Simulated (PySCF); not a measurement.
Computed shifts of a molecule C2H6F2OSi, HF/pcSseg-1 run with PySCF, GIAO, gas phase, atoms alike by connectivity averaged where their shifts nearly agree, in ppm (number of nuclei): ¹³C: 70.0 (1), 49.4 (1). ²⁹Si: 3.4 (1). ¹⁹F: -172.1 (1), -269.2 (1). ¹H: 4.86 (1), 4.83 (1), 4.58 (1), 3.83 (1), 3.53 (1), 0.38 (1). References: ¹⁷O against H2O (σ = 333.0 ppm); ¹³C against TMS (σ = 192.6 ppm); ²⁹Si against TMS (σ = 393.8 ppm); ¹⁹F against CFCl3 (σ = 238.5 ppm); ¹H against TMS (σ = 31.99 ppm), references at their B3LYP-D3(BJ)/def2-TZVP geometries, non-relativistic. Geometry: TPSSh-D3(BJ)/def2-SVP. Other conformers were not sampled.

Q: Identify the compound among the candidates.
A. O[C@H]([SiH3])C(F)F
B. OC[Si@H](F)CF
C. CO[SiH2]C(F)F
D. OCC(F)(F)[SiH3]

A: B, OC[Si@H](F)CF
